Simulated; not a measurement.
The numbers below are computed, except where a source is named.
Bk, configuration [Rn] 5f11 (not the ground configuration). Level of theory: scalar-relativistic Kohn-Sham, r2SCAN, spin-unpolarised, spherical densities, finite nucleus; meta-GGA in the generalised Kohn-Sham scheme; Fermi nuclear charge, rms radius 5.82 fm (estimated from 0.836 A^(1/3) + 0.57 fm) (a radial shooting solver on a logarithmic mesh with Libxc functionals).

Normalised radial functions P(r) = r R(r), r in bohr:

r,4f,6p,5f
0.0006014,0.0000,0.0011,0.0000
0.0007001,0.0000,0.0015,0.0000
0.0008086,0.0000,0.0018,0.0000
0.0009413,0.0000,0.0023,0.0000
0.001096,0.0000,0.0030,0.0000
0.001276,0.0000,0.0038,0.0000
0.001485,0.0000,0.0048,0.0000
0.001715,0.0000,0.0060,0.0000
0.001997,0.0000,0.0076,0.0000
0.002325,0.0000,0.0096,0.0000
0.002706,0.0000,0.0121,0.0000
0.00315,0.0000,0.0153,0.0000
0.003668,0.0000,0.0193,0.0000
0.004236,0.0000,0.0239,0.0000
0.004931,0.0000,0.0299,0.0000
0.00574,0.0001,0.0371,0.0000
0.006683,0.0001,0.0459,0.0000
0.00778,0.0002,0.0564,0.0001
0.008985,0.0004,0.0679,0.0001
0.01046,0.0006,0.0818,0.0002
0.01218,0.0010,0.0972,0.0003
0.01418,0.0018,0.1137,0.0006
0.0165,0.0031,0.1303,0.0010
0.01906,0.0051,0.1449,0.0016
0.02219,0.0085,0.1570,0.0027
0.02583,0.0141,0.1632,0.0045
0.03007,0.0233,0.1603,0.0074
0.03501,0.0379,0.1447,0.0121
0.04043,0.0592,0.1156,0.0188
0.04707,0.0932,0.0683,0.0296
0.05479,0.1439,0.0051,0.0456
0.06379,0.2174,-0.0684,0.0687
0.07426,0.3203,-0.1418,0.1008
0.08645,0.4587,-0.1997,0.1435
0.09984,0.6259,-0.2237,0.1942
0.1162,0.8391,-0.2015,0.2571
0.1353,1.0814,-0.1233,0.3254
0.1575,1.3341,0.0022,0.3906
0.1834,1.5695,0.1470,0.4406
0.2118,1.7455,0.2618,0.4602
0.2465,1.8473,0.3132,0.4364
0.287,1.8361,0.2596,0.3549
0.3341,1.7042,0.1006,0.2117
0.389,1.4687,-0.1224,0.0145
0.4492,1.1842,-0.3258,-0.2049
0.523,0.8655,-0.4521,-0.4426
0.6088,0.5755,-0.4293,-0.6530
0.7088,0.3439,-0.2462,-0.8063
0.8251,0.1821,0.0522,-0.8860
0.9529,0.0882,0.3680,-0.8940
1.109,0.0355,0.6558,-0.8442
1.291,0.0121,0.8381,-0.7539
1.503,0.0034,0.8929,-0.6438
1.75,0.0008,0.8340,-0.5303
2.038,0.0001,0.6979,-0.4246
2.353,0.0000,0.5369,-0.3373
2.74,0.0000,0.3692,-0.2612
3.189,0.0000,0.2288,-0.2013
3.713,0.0000,0.1270,-0.1554
4.322,0.0000,0.0625,-0.1208
4.992,0.0000,0.0282,-0.0963
5.811,0.0000,0.0105,-0.0773
6.765,0.0000,0.0033,-0.0637

4f: eigenvalue -489.00 eV, 0 radial nodes, <r> = 0.322 bohr, 90 % of the charge inside 0.495 bohr. 6p: eigenvalue -22.342 eV, 4 radial nodes at r = 0.0554, 0.157, 0.359, 0.805 bohr, <r> = 1.72 bohr, 90 % of the charge inside 2.52 bohr. 5f: eigenvalue -0.214 eV, 1 radial node at r = 0.393 bohr, <r> = 2.21 bohr, 90 % of the charge inside 3.07 bohr.

Time and hardware: the run behind this needed 2.8 s on one thread (processor not recorded).
